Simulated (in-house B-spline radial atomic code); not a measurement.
How numerical settings move a run on Rf II (Rf+), [Rn] 5f14 6d1 7s2. Computed with a B-spline radial code for spherical atoms: Dirac-Kohn-Sham BLYP, spherical fractional occupations, Fermi nucleus of rms radius 5.95324 fm.

Command:
```bash
python run_scf.py task.json out
```
Settings of the sound reference run:
```
Z                104
electrons        103
configuration    [Rn] 5f14 6d1 7s2
hamiltonian      dirac
method           b88,lyp
spin_polarised   False
nucleus          fermi
rms_radius       5.953235
mass_number      267
atomic_mass      267.1218
speed_of_light   137.036
knot_spacing     0.22
spline_order     8
gauss_points     12
box_radius       35.29
max_iterations   70
damping          0.5
damped_steps     3
diis_vectors     10
tolerance        1e-08
start            Thomas-Fermi
```

Time taken, with all properties: 1.4 s on 1 thread of Arm Neoverse V2 (shared host).

It converges in 10 iterations to -38714.322321 hartree, with 6d5/2 at -8.88829 eV. The other runs change the listed settings, some to values that make no sense; their results aren't properties of the atom or ion. Radii are in bohr (the nuclear one in fm), a minus after a letter asks for a j subshell, and «unchanged» means within 1e-8 hartree. The run stops when the residual is below 10 × tolerance × max(1, Z/10), or a noise floor if that is larger, and the energy moves by less than 1e-8 × √|E| hartree; so very loose and very tight tolerances often act alike.

```tsv
changed settings	outcome
spline_order = 6, first_knot = 9.62e-07, max_iterations = 5, diis_vectors = 1	not converged after 5 iterations, last residual 6.3e-02, last energy +1.38e-01 hartree from the reference
gauss_points = 4	converged in 10 iterations, energy +2.10e-04 hartree from the reference
damped_steps = 30	converged in 18 iterations, energy unchanged, 6d5/2 level +2.1e-05 eV
gauss_points = 16	converged in 10 iterations, energy unchanged
box_radius = 2.12	converged in 9 iterations, energy +1.52e+01 hartree from the reference, 6d5/2 level +7.3e+01 eV (the program warns: 6d5/2 has a positive eigenvalue: unbound, held by the box; 6p3/2 has a positive eigenvalue: unbound, held by the box)
spline_order = 5, max_iterations = 100, diis_vectors = 1	not converged after 100 iterations, last residual 7.6e+00, last energy +2.29e+03 hartree from the reference
gauss_points = 3	converged in 10 iterations, energy +8.58e-02 hartree from the reference, 6d5/2 level -2.4e-06 eV
electrons = 106, configuration = [Rn] 5f14 6d1 7s2 8s3, max_iterations = 75	stopped with error: shell 8s holds at most 2 electrons
damped_steps = 0	converged in 9 iterations, energy unchanged, 6d5/2 level +2.2e-05 eV
box_radius = 3.53	converged in 10 iterations, energy +1.05e+00 hartree from the reference, 6d5/2 level +1.0e+01 eV (the program warns: 6d5/2 has a positive eigenvalue: unbound, held by the box; 7s1/2 has a positive eigenvalue: unbound, held by the box)
first_knot = 0.00288, max_iterations = 60, diis_vectors = 2, tolerance = 1e-13, start = bare nucleus	converged in 32 iterations, energy +1.61e+01 hartree from the reference, 6d5/2 level -6.7e-03 eV
damped_steps = 1	converged in 9 iterations, energy unchanged, 6d5/2 level +2.9e-05 eV
box_radius = 7.06	converged in 10 iterations, energy +6.67e-03 hartree from the reference, 6d5/2 level +2.4e-01 eV (the program warns: 6d5/2 reaches the box edge; 6p3/2 reaches the box edge)
damped_steps = 8	converged in 13 iterations, energy unchanged, 6d5/2 level +3.9e-06 eV
electrons = 104, configuration = [Rn] 5f14 6d1 7s2 8p-1, max_iterations = 75	converged in 13 iterations to -38714.3868 hartree, a different physical problem (warning: 8p1/2 reaches the box edge)
```

(1) What happens with box_radius = 5.29?

(2) What happens with box_radius = 10.59?

(3) What happens with gauss_points = 5, first_knot = 9.62e-06, max_iterations = 2, damping = 0.2?

(4) What happens with box_radius = 17.64?

Results:

(1) Converged in 10 iterations, energy +8.34e-02 hartree from the reference, 6d5/2 level +1.7e+00 eV (the program warns: 6d5/2 reaches the box edge; 6p1/2 reaches the box edge).

(2) Converged in 10 iterations, energy +3.17e-05 hartree from the reference, 6d5/2 level +2.8e-03 eV (the program warns: 6d5/2 reaches the box edge; 6d3/2 reaches the box edge).

(3) Not converged after 2 iterations, last residual 3.6e-01, last energy +2.74e+00 hartree from the reference.

(4) Converged in 10 iterations, energy -1.20e-08 hartree from the reference, 6d5/2 level +3.9e-07 eV.
